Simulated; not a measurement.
Abstraction of Cl: SnCl4 + GaHCl → SnCl3 + GaHCl2

Species: SnCl4 (tin tetrachloride) `[Cl][Sn]([Cl])([Cl])[Cl]`, singlet; GaHCl `[Cl][GaH]`, doublet; SnCl3 `[Cl][Sn]([Cl])[Cl]`, doublet; GaHCl2 `[Cl][GaH][Cl]`, singlet. A radical takes Cl: the energy is the difference in strength between the Sn–Cl bond broken and the Ga–Cl bond made.

Shapes, held fixed at every level: PBE0-D4/def2-TZVP. Programs: an electronic-structure code. Electronic energies: no zero-point or thermal term.

```csv
level,kind,ΔE (kJ/mol),less CCSD(T)/def2-TZVPP,core time (sum over the molecules)
MP2/def2-SVP,perturbation theory,-89.3,-1.8,–
MP2/def2-TZVPP,perturbation theory,-85.3,+2.2,–
BHLYP-D4/def2-TZVPP,global hybrid,-87.3,+0.2,56 s
r2SCAN0-D4/def2-TZVPP,global hybrid,-89.4,-1.9,81 s
wB97M-V/def2-TZVPP,range-separated hybrid,-85.2,+2.3,2.4 min
wB97X-V/def2-TZVPP,range-separated hybrid,-86.3,+1.2,1.7 min
B2PLYP/def2-TZVPP,double hybrid,-92.6,-5.1,70 s
CCSD(T)/def2-TZVPP,coupled cluster or CI,-87.5,0.0,4.5 min
```

The highest level, CCSD(T)/def2-TZVPP, gives ΔE = -87.5 kJ/mol; the levels span -92.6 to -85.2. The column of differences is taken from that level and isn't an error. No measured value is set beside it here. Open shells run unrestricted. For atoms past krypton def2 sets carry core potentials with scalar relativity. Relativity is left out for Ga. Outer-core shells of Ga, Sn are correlated, in sets that cover them unevenly. Core time is wall time times threads, on shared x86 and Arm servers, and rough.

Cost: 31 timed runs behind this (inputs of 3 to 5 atoms) took 1.9 to 95 s of wall time each (median 8 s), on 2 to 4 threads of Arm Neoverse V1 or Arm Neoverse V2 (where recorded). For example: CCSD(T)/def2-SVP single point (4 runs, 3 to 5 atoms), 1.9 to 3.6 s each; PBE0-D4/def2-TZVP vibrational analysis (3 runs, 3 to 4 atoms), 29 to 53 s each. This isn't a like-for-like benchmark. Some hosts were shared, so the times are rough. The program was a development build.
